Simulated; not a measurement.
Pulling on the Al1–H2 bond in AlH5O2 (SMILES O.[OH][AlH2]) (multiplicity 1 held, fragments rigid). Energies count from the point at 1.584 Å.
Geometry at that point (charge 0, multiplicity 1):
```xyz
8

Al     0.6369    -0.3381    -0.2165
H      1.1816    -1.6142     0.5474
H      1.6371     0.6731    -0.9246
O     -0.9788    -0.4324    -0.8683
H     -1.4064    -1.2539    -1.1093
O     -0.1270     0.9155     1.1627
H     -1.0434     0.9007     0.8291
H      0.1975     1.8242     1.1170
```

R- and RO- levels are restricted; in cc, def2 and unpolarised 6-31G sets they are followed outwards from rest. U- levels take the lowest unrestricted solution at each point, which mixes spins at long bonds. Curves can end on different states.

Frozen-core correlation.

Programs: an electronic-structure code (Gaussian orbitals). Values without a source in brackets are computed.

**Question.** One of these levels gives 360.4 kJ/mol for the energy at R = 5.068 Å. Which one is it?
(A) R-CCSD/cc-pV(D+d)Z
(B) U-MP2/cc-pV(D+d)Z
(C) U-HF/cc-pV(D+d)Z
(D) R-SCS-MP2/cc-pV(D+d)Z

**Answer.** B, U-MP2/cc-pV(D+d)Z. The others give 304.9 (U-HF/cc-pV(D+d)Z), 488.6 (R-SCS-MP2/cc-pV(D+d)Z), 405.3 (R-CCSD/cc-pV(D+d)Z). This far out, R-CCSD ends too high, and R-SCS-MP2 more so: that is a failure of these methods on a closed-shell reference, not the bond's true energy.

Doubts at one or more of the structures used: a spin-contaminated determinant (U-HF/cc-pV(D+d)Z, U-MP2/cc-pV(D+d)Z); a restricted determinant that unrestricted orbitals would lower (R-SCS-MP2/cc-pV(D+d)Z, R-CCSD/cc-pV(D+d)Z); other coupled-cluster roots lie near (R-CCSD/cc-pV(D+d)Z); T1 above 0.05 (R-CCSD/cc-pV(D+d)Z).

The program is a first-principles code.
